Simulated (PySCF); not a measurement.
# Finite-field polarisability of Ti(2+) (titanium, charge +2)

[Ar] 3d2, high-spin 3F determinant. All numbers are calculated (PySCF 2.14, no relativity, point nucleus, in def2-QZVPPD (11s6p5d3f2g, 93 functions)). Frozen: [Ar]. Energy changes in a uniform field (μhartree):

| axis | F (au) | HF | MP2 | CCSD | CCSD(T) |
| --- | --- | --- | --- | --- | --- |
| x | 0.0069 | -100.641 | -101.893 | -102.774 | -102.774 |
| x | 0.0138 | -402.984 | -408.030 | -411.602 | -411.602 |
| y | 0.0069 | -100.641 | -101.893 | -102.774 | -102.774 |
| y | 0.0138 | -402.984 | -408.030 | -411.602 | -411.602 |
| z | 0.0069 | -100.678 | -101.932 | -102.812 | -102.812 |
| z | 0.0138 | -403.590 | -408.658 | -412.224 | -412.224 |

Q: Derive α along x at CCSD(T) from the two fields.

A: With ΔE = −αF²/2 − γF⁴/24, α = −(16 ΔE(F) − ΔE(2F))/(6F²) = 4.316 bohr³.

Q: And the mean polarisability at each level?

A: HF 4.226, MP2 4.279, CCSD 4.316, CCSD(T) 4.316 bohr³.
